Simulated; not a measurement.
Fl27+, configuration [Hg] 5f(5/2: 6, 7/2: 1) (not the ground configuration). Method: Dirac Kohn-Sham, BLYP, spin-unpolarised, spherical densities, finite nucleus; Fermi nuclear charge, rms radius 6.1 fm (estimated from 0.836 A^(1/3) + 0.57 fm); computed with a radial shooting solver on a logarithmic mesh with Libxc functionals.

X-ray form factor f0, the Fourier transform of the density (f0(0) = 87):

sin(theta)/lambda (1/angstrom),f0 (electrons)
0.05,86.779
0.1,86.122
0.15,85.049
0.2,83.591
0.25,81.788
0.3,79.688
0.4,74.820
0.5,69.432
0.6,63.938
0.8,53.832
1,45.820
1.25,38.623
1.5,33.435
2,25.650

Time and hardware: the run behind this needed 0.23 s on one thread (processor not recorded).
